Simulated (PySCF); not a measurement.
Finite-field polarisability of F²⁺ (fluorine, charge +2)

[He] 2s2 2p3, high-spin 4S determinant. Computed with PySCF 2.14 in dyall-av2z, with no relativity, point nucleus. Frozen: 1s2. Energy changes in a uniform field (μhartree):

```tsv
axis	F (au)	HF	MP2	CCSD	CCSD(T)
x	0.013	-107.287	-102.785	-102.163	-102.216
x	0.026	-429.130	-411.144	-408.657	-408.870
```

Question: Derive α along x at CCSD(T) from the two fields.

Answer: With ΔE = −αF²/2 − γF⁴/24, α = −(16 ΔE(F) − ΔE(2F))/(6F²) = 1.210 bohr³.

Question: And the mean polarisability at each level?

Answer: HF 1.270, MP2 1.216, CCSD 1.209, CCSD(T) 1.210 bohr³.

A double-zeta set is small for polarisabilities.
